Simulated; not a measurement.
All-electron atom: Ra12+ in [Xe] 4f14 5d8 (the NIST ground configuration). All-electron calculation, Dirac Kohn-Sham, BLYP, spin-unpolarised, spherical densities, finite nucleus; open shells are shared between the two j in proportion to 2j + 1; Fermi nuclear charge, rms radius 5.7211 fm. Program: a radial shooting solver on a logarithmic mesh with Libxc functionals.

Spin-orbit splittings of the eigenvalues, e(l+1/2) - e(l-1/2), with zeta = 2 splitting/(2l+1) and mean radii in bohr:

| shell | occ. | splitting (eV) | zeta (eV) | <r> j=l-1/2 | <r> j=l+1/2 |
|---|---|---|---|---|---|
| 2p | 6 | 3076 | 2051 | 0.04920 | 0.05889 |
| 3p | 6 | 700.3 | 466.9 | 0.1480 | 0.1655 |
| 3d | 10 | 145.3 | 58.12 | 0.1431 | 0.1483 |
| 4p | 6 | 178.6 | 119.1 | 0.3427 | 0.3782 |
| 4d | 10 | 33.24 | 13.30 | 0.3772 | 0.3881 |
| 4f | 14 | 8.301 | 2.372 | 0.3832 | 0.3887 |
| 5p | 6 | 41.22 | 27.48 | 0.7541 | 0.8269 |
| 5d | 8 | 6.432 | 2.573 | 0.9202 | 0.9433 |

The run behind this took 0.2 s of wall time on one thread (processor not recorded).
